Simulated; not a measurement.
Mulliken charges of `B[SiH2]CCl` from B3LYP/def2-TZVPP (PBE0-D4/def2-TZVP geometry).

```tsv
atom	x (Å)	y (Å)	z (Å)	charge (e)
B1	-0.552	1.433	-0.019	-0.190
Si2	-0.687	-0.511	-0.540	0.208
C3	0.976	-0.880	0.339	-0.236
Cl4	1.042	0.652	1.321	-0.005
H5	0.093	2.157	-0.722	0.044
H6	-1.319	1.942	0.745	0.050
H7	-1.742	-1.336	0.113	-0.080
H8	-0.622	-0.929	-1.969	-0.079
H9	1.857	-0.866	-0.302	0.146
H10	1.037	-1.713	1.037	0.141
```

Q: By hand: the dipole of these point charges (1 e Å = 4.8032 D).

A: Σ q r = (0.270, -0.170, 0.059) e Å, of length 0.324 e Å = 1.56 D.

Q: How does the dipole of the full density compare? (Estimate.)

A: Computed: (0.280, -0.358, 0.041) e Å, 2.19 D; the point charges give 0.71 times that, at 20° from its direction.

Point charges leave out the atoms' own dipoles, such as those of lone pairs, and Mulliken's split depends on the basis, so the two needn't agree.

B3LYP here is the variant with VWN-RPA as its local correlation; programs differ in this.

Wall times of runs on this molecule (10 atoms): PBE0-D4/def2-TZVPP single point, 4.1 s; PBE0-D4/def2-TZVP relaxation, 49 s; PBE0-D4/def2-TZVP vibrational analysis, 2.9 min. They ran on 2 threads of Arm Neoverse V2. The hosts were shared, so the times are rough. The program was a development build.
